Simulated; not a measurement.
Question: The mean radii <r> (bohr) of the occupied orbitals of an atom or ion are listed with their occupations. All-electron calculation, Dirac Kohn-Sham, relativistic LDA (MacDonald-Vosko exchange, VWN5 correlation), spin-unpolarised, spherical densities, finite nucleus; Fermi nuclear charge, rms radius of each element as measured or else 0.836 A^(1/3) + 0.57 fm. Program: a radial shooting solver on a logarithmic mesh with Libxc functionals.

| orbital | occ. | <r> |
|---|---|---|
| 1s1/2 | 2 | 0.01488 |
| 2s1/2 | 2 | 0.06175 |
| 2p1/2 | 2 | 0.05033 |
| 2p3/2 | 4 | 0.05982 |
| 3s1/2 | 2 | 0.1603 |
| 3p1/2 | 2 | 0.1510 |
| 3p3/2 | 4 | 0.1681 |
| 3d3/2 | 4 | 0.1453 |
| 3d5/2 | 6 | 0.1504 |
| 4s1/2 | 2 | 0.3494 |
| 4p1/2 | 2 | 0.3483 |
| 4p3/2 | 4 | 0.3825 |
| 4d3/2 | 4 | 0.3804 |
| 4d5/2 | 6 | 0.3907 |
| 4f5/2 | 6 | 0.3816 |
| 4f7/2 | 8 | 0.3866 |
| 5s1/2 | 2 | 0.6966 |
| 5p1/2 | 2 | 0.7162 |

Name the element and its charge. Open shells, if any, fill j = l - 1/2 first.

Answer: Z = 87, francium, charge +23: Fr23+ in [Kr] 4d10 4f14 5s2 5p2. The 1s radius gives Z: for a bare nucleus <r> = (2 gamma + 1)/(2Z) with gamma = sqrt(1 - (Z/c)^2), 0.01463 bohr for Z = 87, and screening makes it slightly larger (0.01488 here). The occupations add up to 64, and the charge is Z minus that.

The run behind this took 0.14 s on one thread (processor not recorded).
